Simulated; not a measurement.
Values are calculated unless marked as measured or tabulated.
All-electron atom: Pa in [Rn] 5f2 6d1 7s2 (the NIST ground configuration).

Code: a radial shooting solver on a logarithmic mesh with Libxc functionals. Model: scalar-relativistic Kohn-Sham, PBEsol, spin-polarised, spherical densities, finite nucleus; open shells are filled with parallel spins first (spin-orbit coupling, left out, can overturn this in heavy ions); Fermi nuclear charge, rms radius 5.6995 fm.

Energy parts (eV):
| part | energy |
|---|---|
| total | -739712.65 |
| kinetic | 864887.30 |
| electron-nucleus | -1868258.66 |
| Hartree | 276063.69 |
| exchange-correlation | -12404.98 |

Orbitals (lengths in bohr, moments of r in powers of bohr; <r^-3> diverges for s and p1/2; r(max) is where P^2 peaks):
orbital  occ.  eigenvalue (eV)  <r^-3>      <r>       <r^4>    r(max)
1s down     1        -112851.9       -  0.01388   2.079e-07  0.008293
1s up       1        -112851.9       -  0.01388   2.079e-07  0.008293
2s up       1        -21015.13       -  0.05829  0.00002862   0.04915
2s down     1        -21015.11       -  0.05829  0.00002862   0.04915
2p up       3        -17538.81   45320  0.05413  0.00002574   0.04185
2p down     3        -17538.80   45320  0.05413  0.00002574   0.04185
3s up       1        -5285.485       -   0.1503    0.001011    0.1390
3s down     1        -5285.334       -   0.1503    0.001011    0.1390
3p up       3        -4317.133   10940   0.1543    0.001195    0.1414
3p down     3        -4316.977   10940   0.1543    0.001195    0.1414
3d up       5        -3459.247    1229   0.1403   0.0009213    0.1155
3d down     5        -3459.121    1229   0.1403   0.0009212    0.1155
4s up       1        -1336.062       -   0.3261     0.02059    0.3097
4s down     1        -1335.950       -   0.3261     0.02059    0.3097
4p up       3        -1019.371    2860   0.3507     0.02844    0.3305
4p down     3        -1019.273    2859   0.3507     0.02844    0.3305
4d up       5        -694.7869   291.9   0.3643     0.03596    0.3337
4d down     5        -694.6802   291.8   0.3643     0.03595    0.3337
4f up       7        -348.8931   64.74   0.3623     0.04258    0.2906
4f down     7        -348.7346   64.74   0.3622     0.04252    0.2907
5s up       1        -294.3126       -   0.6824      0.3801    0.6464
5s down     1        -293.7695       -   0.6819      0.3787    0.6461
5p up       3        -197.0827   664.8   0.7684      0.6281    0.7181
5p down     3        -196.3588   667.1   0.7675      0.6250    0.7176
5d up       5         -93.4142   54.60   0.9076       1.329    0.8158
5d down     5         -92.4710   54.89   0.9060       1.320    0.8147
6s up       1         -46.1219       -    1.509       9.296     1.383
6s down     1         -44.8848       -    1.510       9.325     1.383
6p up       3         -22.8781   106.5    1.862       22.92     1.652
6p down     3         -21.7025   105.8    1.867       23.30     1.653
7s up       1          -4.4185       -    4.062       530.5     3.516
7s down     1          -3.8294       -    4.212       627.2     3.611
5f up       2          -2.8243   4.637    1.605       29.74     1.114
6d up       1          -2.7125   3.586    3.251       302.9     2.456
6d down     0          -1.9011   3.182    3.467       434.7     2.500
5f down     0          -1.6646   4.607    1.636       38.33     1.111

The highest occupied level is 6d up at -2.713 eV. Summed over all electrons, <r^2> = 106.0 bohr^2, which gives a Langevin (diamagnetic) susceptibility term of -84 x 10^-6 cm^3/mol. For comparison, the ionisation energy in NIST's Atomic Spectra Database is 5.9 eV (semi-empirical). In exact Kohn-Sham theory the highest level is minus the ionisation energy, but local and semilocal functionals leave it too shallow, through self-interaction and a potential that decays too fast; potentials with the right tail come closer. The spin density at the nucleus is 1.34 e/bohr^3 (1s 0.05, 2s -0.64, 3s -2.99, 4s 2.91, 5s -14.82, 6s 2.26, 7s 14.58). Spin moment in Bohr magnetons: 3.

Run time: the calculation behind this took 0.44 s of wall time on one thread (processor not recorded).
